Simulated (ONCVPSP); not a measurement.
**Pa (Z = 91), ONCV: configuration errors across variants**

* Element: Pa
* Generator: ONCVPSP 4.0.1
* Type: optimised norm-conserving Vanderbilt (ONCV)
* Functional: LDA (Perdew-Wang 92)
* Relativity: scalar-relativistic
* Frozen core: [Xe] 4f14 5d10
* Valence charge: 13
* Reference configuration: 5f2 6s2 6p6 6d2 7s1
* Partial waves: 6s+7s: rc 2.10 bohr, ncon 4, nbas 9, qcut 4.9 1/bohr, 2 projectors; 6p: rc 2.05 bohr, ncon 3, nbas 7, qcut 3.2 1/bohr, 2 projectors, debl 0.8 Ha; 6d: rc 4.00 bohr, ncon 4, nbas 9, qcut 4.5 1/bohr, 2 projectors, debl 3.5 Ha; 5f: rc 1.70 bohr, ncon 5, nbas 10, qcut 10.3 1/bohr, local
* Local potential: the f channel
* Core correction: Teter function, fcfact 2.5, rcfact 1.65

All-electron excitation energies from the reference (eV): (1) 5f2 6s2 6p6 6d1 7s2 -1.892; (2) 5f2 6s2 6p6 6d1 7s1 4.908; (3) 5f2 6s2 6p6 6d1 7s0 17.019; (4) 5f2 6s2 6p6 6d1 7s0 7p2 4.687.

A true bound ghost makes a file unfit for plane-wave use even where its test errors are small: the radial tests pick states by their node count and pass the ghost by.

Errors AE − PS in meV (a dash: test not solved or not reliable):

```json
{"change": "base", "(1)": "-3.3", "(2)": "-4.7", "(3)": "-9.0", "(4)": "-6.6", "bound ghosts": "s, p", "GHOST(+) flags above zero": "d"}
{"change": "p: qcut 1.9", "(1)": "-3.4", "(2)": "-4.8", "(3)": "-8.9", "(4)": "-6.1", "bound ghosts": "s, p", "GHOST(+) flags above zero": "d"}
{"change": "p: qcut 2.2", "(1)": "-3.4", "(2)": "-4.8", "(3)": "-8.9", "(4)": "-6.2", "bound ghosts": "s, p", "GHOST(+) flags above zero": "d"}
{"change": "p: qcut 2.6", "(1)": "-3.3", "(2)": "-4.8", "(3)": "-9.0", "(4)": "-6.4", "bound ghosts": "s, p", "GHOST(+) flags above zero": "d"}
{"change": "p: qcut 2.8", "(1)": "-3.3", "(2)": "-4.8", "(3)": "-9.0", "(4)": "-6.5", "bound ghosts": "s, p", "GHOST(+) flags above zero": "d"}
{"change": "p: qcut 3.1", "(1)": "-3.3", "(2)": "-4.7", "(3)": "-9.0", "(4)": "-6.6", "bound ghosts": "s, p", "GHOST(+) flags above zero": "d"}
{"change": "p: qcut 3.5", "(1)": "-3.3", "(2)": "-4.8", "(3)": "-9.0", "(4)": "-6.5", "bound ghosts": "s, p", "GHOST(+) flags above zero": "d"}
{"change": "p: qcut 4.2", "(1)": "-3.3", "(2)": "-4.7", "(3)": "-8.7", "(4)": "-5.9", "bound ghosts": "s, p", "GHOST(+) flags above zero": "d"}
{"change": "p: qcut 4.4", "(1)": "-3.3", "(2)": "-4.7", "(3)": "-8.6", "(4)": "-5.7", "bound ghosts": "s, p", "GHOST(+) flags above zero": "d"}
{"change": "p: qcut 4.8", "(1)": "-3.3", "(2)": "-4.6", "(3)": "-8.5", "(4)": "-5.4", "bound ghosts": "s, p", "GHOST(+) flags above zero": "d"}
```

Give the same row for: p: qcut 3.8.

-3.3, -4.7, -8.9, -6.3; bound ghosts: s, p; GHOST(+) flags above zero: d.

Timing: 10 timed runs behind this took 6.2 to 6.6 s of wall time each (median 6.4 s), on one thread (processor not recorded).
